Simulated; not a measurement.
All-electron atom: Zr+ in [Ar] 3d10 4s2 4p5 4d3 5s1 (not the ground configuration). Calculated with a radial shooting solver on a logarithmic mesh with Libxc functionals: scalar-relativistic Kohn-Sham, Wu-Cohen GGA, spin-polarised, spherical densities, finite nucleus; open shells are filled with parallel spins first (spin-orbit coupling, left out, can overturn this in heavy ions); Fermi nuclear charge, rms radius 4.2694 fm.

Normalised radial functions P(r) = r R(r), r in bohr:

```
   r/bohr * 4d up, o 5s up (the largest magnitude, 0.735, reaches the edge; | marks zero, & curves that meet)
 0.001681                             *o
 0.001941                             *o
 0.002242                             *o
  0.00261                             *o
 0.003014                             *o
 0.003508                             *o
 0.004052                             *o
 0.004679                             *o
 0.005448                             * o
 0.006291                             * o
 0.007266                             * o
 0.008459                             * o
 0.009769                             * o
  0.01128                             *  o
  0.01313                             *  o
  0.01517                             *  o
  0.01766                             *  o
  0.02039                             *  o
  0.02355                             *  o
  0.02742                             * o
  0.03166                             * o
  0.03657                             *o
  0.04257                             |&
  0.04916                             o*
  0.05678                            o|*
   0.0661                           o | *
  0.07634                          o  | *
  0.08887                         o   |  *
   0.1026                        o    |   *
   0.1185                        o    |    *
    0.138                         o   |      *
   0.1594                           o |       *
    0.184                             o         *
   0.2143                             | o        *
   0.2474                             |   o       *
   0.2881                             |     o     *
   0.3327                             |      o    *
   0.3842                             |      o  *
   0.4473                             |    o *
   0.5166                             |o  *
   0.5966                          o *|
   0.6945                     o*      |
   0.8021                 *o          |
   0.9263            *    o           |
    1.078       *           o         |
    1.245    *                  o     |
     1.45  *                          o
    1.674  *                          |      o
    1.934    *                        |             o
    2.251      *                      |                   o
      2.6          *                  |                      o
    3.002              *              |                       o
    3.495                  *          |                     o
    4.037                     *       |                 o
    4.662                        *    |            o
    5.427                          *  |        o
    6.268                            *|    o
    7.297                            *|  o
    8.427                             *o
    9.732                             &
    11.33                             &
    13.08                             &
```

4d up: eigenvalue -12.093 eV, 1 radial node at r = 0.580 bohr, <r> = 2.01 bohr, 90 % of the charge inside 3.20 bohr. 5s up: eigenvalue -10.993 eV, 4 radial nodes at r = 0.0471, 0.190, 0.535, 1.45 bohr, <r> = 3.26 bohr, 90 % of the charge inside 4.73 bohr.

Timing: the run behind this took 0.21 s on one thread of Arm Neoverse V2. The host was shared with other jobs, which can slow a run.
